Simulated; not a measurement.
Species: the seaborgium ion Sg4+. Configuration: [Rn] 5f14 6d2 (the NIST ground configuration). All-electron calculation, Dirac Kohn-Sham, PBE, spin-unpolarised, spherical densities, finite nucleus; open shells fill j = l - 1/2 first; Fermi nuclear charge, rms radius 5.97 fm (estimated from 0.836 A^(1/3) + 0.57 fm). Program: a radial shooting solver on a logarithmic mesh with Libxc functionals.

X-ray form factor f0, the Fourier transform of the density (f0(0) = 102):

sin(theta)/lambda (1/angstrom),f0 (electrons)
0.05,101.171
0.1,98.813
0.15,95.255
0.2,90.923
0.25,86.216
0.3,81.451
0.4,72.503
0.5,64.837
0.6,58.480
0.8,48.817
1,41.894
1.25,35.518
1.5,30.526
2,22.698

Run time: the calculation behind this took 0.19 s on one thread (processor not recorded).
